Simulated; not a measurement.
Ga(SbMe3)Me3 (C₆H₁₈GaSb). Charge 0, multiplicity 1. Geometry PBE-D4/def2-SVP, basis def2-TZVP.

| run | HOMO (eV) | LUMO (eV) |
| --- | --- | --- |
| A | -5.98 | -0.79 |
| B | -5.69 | -0.86 |
| C | -8.21 | 0.81 |
| D | -6.88 | -0.11 |
| E | -5.91 | -0.63 |

In the def2 sets Sb takes a core potential; there is no spin–orbit coupling.

Problem. The runs used B97M-V, CAM-B3LYP, PBE, PBE0, r2SCAN. Estimate which is which.

Solution. A B97M-V (0 % exact exchange); B PBE (0 % exact exchange); C CAM-B3LYP (range-separated); D PBE0 (25 % exact exchange); E r2SCAN (0 % exact exchange). Exact exchange lowers occupied and raises empty levels; among semilocal functionals meta-GGAs tend to open the gap a little, and such runs are hard to tell apart. The gap grows from 4.83 eV (PBE) to 9.02 eV (CAM-B3LYP).

Timing: 5 timed runs behind this (inputs of 26 atoms) needed 8.5 to 37 s of wall time each (median 23 s), on 4 threads of Arm Neoverse V2. The hosts were shared with other jobs. The program was a development build.
